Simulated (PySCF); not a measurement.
C5H7O2, charge -1, singlet, geometry from GFN2-xTB (a state made from the parent by changing its charge). Base run: DF-HF/def2-SV(P) (PySCF).

The PySCF input:
```python
from pyscf import gto, scf

mol = gto.Mole()
mol.atom = '''
    C     2.533114    0.469340    0.315377
    C     1.235217   -0.287259   -0.073214
    O     1.352484   -1.415002   -0.564172
    C     0.070106    0.447527    0.199846
    C    -1.267587    0.080629   -0.019059
    C    -2.275345    1.176137    0.419421
    O    -1.724950   -0.962650   -0.497584
    H     3.399270   -0.147562    0.081307
    H     2.533744    0.695163    1.381333
    H     2.603309    1.406508   -0.236028
    H     0.223966    1.429695    0.638440
    H    -2.165861    1.385959    1.483022
    H    -3.291438    0.835907    0.226079
    H    -2.096297    2.097304   -0.134339
'''
mol.basis = 'def2-sv(p)'
mol.charge = -1
mol.spin = 0
mol.verbose = 4
mol.build()

mf = scf.RHF(mol)
mf = mf.density_fit(auxbasis='def2-universal-jkfit')
mf.kernel()
mf.analyze()
```

Variants of this job, named by their change:

```csv
change,ΔE vs base (kcal/mol),<S^2>,SCF cycles
base,0.000,0.000,11
charge = -2; multiplicity = 2,179.5,0.912,14
charge = 0; multiplicity = 2,(withheld),(withheld),16
charge = 1; multiplicity = 1,272.3,0.000,12
charge = -1; multiplicity = 5,239.8,6.063,19
charge = 0; multiplicity = 4,(withheld),(withheld),19
charge = -1; multiplicity = 5; reference = restricted open-shell,253.8,6.000,16
charge = -1; multiplicity = 3,74.0,2.051,14
charge = 0; multiplicity = 4; reference = restricted open-shell,166.5,3.750,17
charge = 0; multiplicity = 2; reference = restricted open-shell,39.98,0.750,12
reference = unrestricted,0.000,0.000,15
```

**Question.** Some entries are withheld; supply them.

**Answer.** 
- charge = 0; multiplicity = 2, ΔE vs base (kcal/mol): 24.92
- charge = 0; multiplicity = 2, <S^2>: 1.127
- charge = 0; multiplicity = 4, ΔE vs base (kcal/mol): 151.3
- charge = 0; multiplicity = 4, <S^2>: 3.824

Open shells are given as the SCF converged; they aren't shown to be the lowest states, and a large step between rows can be another state.

All states are at the same geometry, so the differences are vertical. Another spin state of an ion may lie lower. Anions depend strongly on diffuse functions, and one that lies above the neutral species isn't bound at this level. A row whose <S^2> is well above S(S+1) is a mixture of spin states.
